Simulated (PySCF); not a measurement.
# Quadrupole couplings in `InChI=1S/2CH3.Al.Bi.4H/h2*1H3;;;;;;/q;;-1;+1;;;;`

Bonds (- single, = double, # triple, : aromatic): C1-Al2 1.973 Å, Al2-Bi3 2.966 Å, Bi3-C4 2.256 Å. C1 carries H5, H6, H7; Al2 carries H8, H9; Bi3 carries H10, H11; C4 carries H12, H13, H14. Formal charges: Al2 -1, Bi3 +1.

[PySCF integrals, density fitting: field gradients with picture change; PBE0/pcJ-1 (dyall-v2z on Bi, pcJ-1 with s functions decontracted on Al), two-component X2C with spin–orbit coupling (screened-nuclear two-electron part), gas phase, finite nuclei, PBE0-D3(BJ)/def2-SVP geometry]

Quadrupole moments (barn): 209Bi -0.516, 27Al 0.1466.

Q: Give Vzz, the asymmetry η and eQq/h.

A: 
```csv
nucleus,atoms,Vzz (au),η,eQq/h (MHz)
209Bi,Bi3,-6.447,0.01,781.6
27Al,Al2,1.202,0.09,41.4
```

Q: What do the heavy atoms' gradients become without picture change, and without relativity?

A: 
```csv
atoms,with picture change,without,non-relativistic
Bi3,-6.447,-8.334,-5.474
```

Vzz in au. Without picture change the untransformed operator acts on decoupled orbitals, whose amplitude near the nucleus is too large.

Of two timed runs behind this (inputs of 14 atoms), the shorter took 3.2 min of wall time and the longer 13 min, on one thread of Arm Neoverse V1. The hosts were shared with other jobs.
